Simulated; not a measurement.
Reactions of AlClH3OSb, SMILES `[OH][AlH][SbH][Cl]`.

Computed with an electronic-structure code on PBE0-D4/def2-TZVP structures; ΔE is electronic, products minus reactants. CBS: MP2 limit from def2 TZ/QZ plus the TZ coupled-cluster correction, frozen cores. This one scheme is used for every species. Functionals use def2-TZVPP. Elements past krypton have def2 core potentials. For Sb outer-core shells are correlated without core-valence functions, which leaves a few kJ/mol of doubt a bond. One conformer a species, not always the lowest. Close contacts that the SMILES don't draw, and that count in the energies: F···Al 2.04 Å in `[OH][AlH][S]BF`.

```csv
reaction,ωB97M-V (kcal/mol),CCSD(T)/CBS(def2) (kcal/mol)
`[OH][AlH][SbH][Cl]` + `FC[SiH3]` → `[OH][AlH][CH2]F` + `[SiH3][SbH][Cl]`,6.6,6.8
`[OH][AlH][SbH][Cl]` + `CB(F)C(N)F` → `C[B](F)[SbH][Cl]` + `N[CH](F)[AlH][OH]`,17.5,17.4
`[OH][AlH][SbH][Cl]` + CH₃NH₂ → `C[NH][AlH][OH]` + `[Cl][SbH2]`,-7.4,-6.3
`[OH][AlH][SbH][Cl]` + `C=N` → `[Cl][SbH2]` + `N=[CH][AlH][OH]`,15.9,17.5
`[OH][AlH][SbH][Cl]` + `OCF` → `[OH][AlH][O]CF` + `[Cl][SbH2]`,-20.4,-18.9
`[OH][AlH][SbH][Cl]` + `C=C([SiH3])S` → `C=[C](S)[AlH][OH]` + `[SiH3][SbH][Cl]`,2.8,2.9
`[OH][AlH][SbH][Cl]` + H₂S → `[OH][AlH][SH]` + `[Cl][SbH2]`,-13.2,-12.3
`[OH][AlH][SbH][Cl]` + `O[SiH2][SiH3]` → `[OH][AlH][SiH2]O` + `[SiH3][SbH][Cl]`,8.8,8.3
`[OH][AlH][SbH][Cl]` + `O[SiH3]` → `[SiH3][SbH][Cl]` + `[OH][AlH][OH]`,-6.5,-6.8
`[OH][AlH][SbH][Cl]` + `FBS` → `[OH][AlH][S]BF` + `[Cl][SbH2]`,-16.2,-15.6
```

Largest T1 diagnostic: 0.014, for `[OH][AlH][S]BF`.

Wall times of runs on species here (3 to 12 atoms): PBE0-D4/def2-TZVPP single point (24 runs), 0.25 to 4.7 s each; wB97M-V/def2-TZVPP single point (24 runs), 0.7 to 18 s each; PBE0-D4/def2-TZVP relaxation (24 runs), 0.6 s to 3.2 min each; PBE0-D4/def2-TZVP vibrational analysis (22 runs), 2.9 s to 2.9 min each. They ran on 2 to 4 threads of various AMD EPYC, Arm Neoverse and Intel Xeon processors (where recorded). Some hosts were shared, and the program was a development build.
